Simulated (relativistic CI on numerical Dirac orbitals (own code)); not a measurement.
# The 46-electron sequence from Dy²⁰⁺ to At³⁹⁺

These numbers are calculated, not measured: Dirac-Coulomb-Breit CI, KLI orbitals optimised for each configuration, model QED, unscaled Slater integrals (own radial code, finite nucleus).

Configuration list (outside the closed core [Ar] 3d10 4s2): 4p⁶4d¹⁰, 4p⁶4d⁹4f, 4p⁶4d⁹5s, 4p⁶4d⁹5p, 4p⁵4d¹⁰4f, 4p⁶4d⁸5s², 4p⁶4d⁸4f5s. Levels of other configurations are missing.

Energies above each ion's lowest level, in eV. Levels are followed by their leading LS label, which can pass from one level to another where the coupling changes.

```tsv
Ion	4p⁶4d¹⁰ ¹S0	4p⁶4d⁹4f ³P°0	4p⁶4d⁹4f ³P°1	4p⁶4d⁹4f ³H°5	4p⁶4d⁹4f ³H°6	4p⁶4d⁹4f ³F°3	4p⁶4d⁹4f ³H°4
Dy²⁰⁺	0	149.36	150.64	154.94	155.07	157.22	157.79
Ho²¹⁺	0	154.52	155.91	160.3	160.57	162.67	169.22
Er²²⁺	0	159.66	161.14	165.61	166.05	168.08	175.3
Tm²³⁺	0	164.76	166.35	170.89	171.52	173.45	181.41
Yb²⁴⁺	0	169.83	171.54	176.15	176.98	178.8	187.55
Lu²⁵⁺	0	174.88	176.7	181.37	182.43	184.13	193.73
Hf²⁶⁺	0	179.91	181.84	186.58	187.89	189.43	199.96
Ta²⁷⁺	0	184.92	186.97	191.76	193.34	194.71	206.24
W²⁸⁺	0	189.92	192.08	196.92	198.81	199.98	212.57
Re²⁹⁺	0	194.9	197.18	202.07	204.28	205.23	218.96
Os³⁰⁺	0	199.86	202.26	207.19	209.76	210.46	225.42
Ir³¹⁺	0	204.81	207.34	212.31	215.26	215.68	231.94
Pt³²⁺	0	209.76	212.4	217.41	220.77	220.89	238.54
Au³³⁺	0	214.69	217.46	222.51	226.3	226.09	245.21
Hg³⁴⁺	0	219.61	222.51	227.59	231.85	231.27	251.96
Tl³⁵⁺	0	224.53	227.55	232.66	237.42	236.45	258.8
Pb³⁶⁺	0	229.44	232.59	237.73	243.02	241.62	265.72
Bi³⁷⁺	?	?	?	?	?	?	?
At³⁹⁺	0	244.14	247.67	252.88	260	257.1	287.07
```

Fill in the row of Bi³⁷⁺.

4p⁶4d¹⁰ ¹S0 0, 4p⁶4d⁹4f ³P°0 234.34, 4p⁶4d⁹4f ³P°1 237.62, 4p⁶4d⁹4f ³H°5 242.78, 4p⁶4d⁹4f ³H°6 248.65, 4p⁶4d⁹4f ³F°3 246.79, 4p⁶4d⁹4f ³H°4 272.74 (eV).

The lowest level keeps the configuration 4p⁶4d¹⁰ and J = 0 throughout.

Between Z = 81 and 85 the energy of 4p⁶4d⁹4f ³P°0 follows a local power law Z^1.7. For orientation: electrostatic splittings inside a shell grow about linearly with the screened charge, excitations that change n as its square, and fine structure as its fourth power; written in Z itself the exponents are larger, since the screened charge grows faster in proportion.

Timing: 19 timed runs behind this needed 0.61 to 0.68 s of wall time each (median 0.64 s), on one thread (processor not recorded).
